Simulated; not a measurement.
Question: Isoelectronic series with 15 electrons, each ion in its NIST ground configuration. All-electron calculation, scalar-relativistic Kohn-Sham, PBE, spin-polarised, spherical densities, point nucleus; open shells are filled with parallel spins first (spin-orbit coupling, left out, can overturn this in heavy ions). Program: a radial shooting solver on a logarithmic mesh with Libxc functionals. Total energies (hartree) and mean radii <r> (bohr):

ion,configuration,E (hartree),3p up,3s down
Er53+,[Ne] 3s2 3p3,-10174.6865,0.2019,0.2069
Os61+,[Ne] 3s2 3p3,-13035.9447,0.1764,0.1794
Po69+,[Ne] 3s2 3p3,-16349.8027,0.1562,0.1571
U77+,[Ne] 3s2 3p3,-20176.8843,0.1396,0.1385
Fm85+,[Ne] 3s2 3p3,-24604.3805,0.1258,0.1224

Estimate the row of Hs93+ ([Ne] 3s2 3p3).

Answer: E (hartree) -29766.4073; 3p up 0.1141; 3s down 0.1083.

Time and hardware: 6 timed runs behind this took 0.14 to 0.15 s of wall time each (median 0.15 s), on one thread (processor not recorded).
